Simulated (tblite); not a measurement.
Compound: CH9BO2Si2.
Numbering: `[CH3:1][SiH2:2][O:3][BH:4][O:5][SiH3:6]` (hydrogens: H7, H8, H9 on C1; H10, H11 on Si2; H12 on B4; H13, H14, H15 on Si6)

Geometry (GFN2-xTB, Å), atoms numbered from 1 in this order:
```xyz
15
CH9BO2Si2 angstrom
C     -2.8789   -0.0665    0.0734
Si    -1.2053    0.5153   -0.6015
O     -0.2936   -0.8162   -0.7440
B      0.8962   -1.4093   -0.7042
O      2.0169   -0.7815   -0.3583
Si     2.8402    0.5251    0.1071
H     -3.2993   -0.8620   -0.5367
H     -3.5909    0.7531    0.0850
H     -2.7983   -0.4447    1.0899
H     -0.6108    1.5047    0.3069
H     -1.3071    1.0604   -1.9591
H      0.9628   -2.5530   -0.9883
H      3.1893    0.2756    1.5055
H      4.0028    0.5413   -0.7789
H      2.0715    1.7657   -0.0243
```

Computed with GFN2-xTB (tblite): harmonic, unscaled wavenumbers at the GFN2-xTB geometry, gas phase. This tight-binding method is rough: wavenumbers can miss measured ones by several per cent, in bad cases by 10 to 20. Modes of hydrogen on boron and silicon can be 10 to 20 % off. One conformer, not necessarily the lowest. The optimisation stopped once no atom felt more than 0.01 eV/Å.

Lowest wavenumbers of the output (negative numbers stand for imaginary wavenumbers):
```
mode    cm-1
  1     -31.9
  2     -18.6
  3      83.9
  4      94.0
  5     118.6
  6     129.5
  7     186.1
  8     217.8
```

Is this structure a minimum?

Not by this Hessian. 1 mode is imaginary beyond 20i (32i cm⁻¹), and 1 more slightly so (18.6i). The curvature is small, so loose convergence or finite differences may be the whole cause.

Which atoms move in the imaginary modes?

32i: H13 (Si–H hydrogen) 32 %, H15 (Si–H hydrogen) 25 %, H14 (Si–H hydrogen) 23 %; 19i: C1 (Si-methyl carbon) 30 %, Si2 (oxygen-bound silicon) 18 %. These are shares of the mass-weighted motion.

What is the remedy?

Step along such a mode in both directions, optimise again with tighter thresholds and repeat the frequencies. The zero-point energy of this point (61.6 kcal/mol) counts the 37 real modes alone, and thermal corrections from it aren't those of a minimum.

Cost: a run of the GFN2-xTB harmonic vibrations calculation behind this (15 atoms in its input) needed 0.79 s (wall time) on one thread of Arm Neoverse N1, with a peak memory of 0.18 GiB. The host was shared with other jobs.
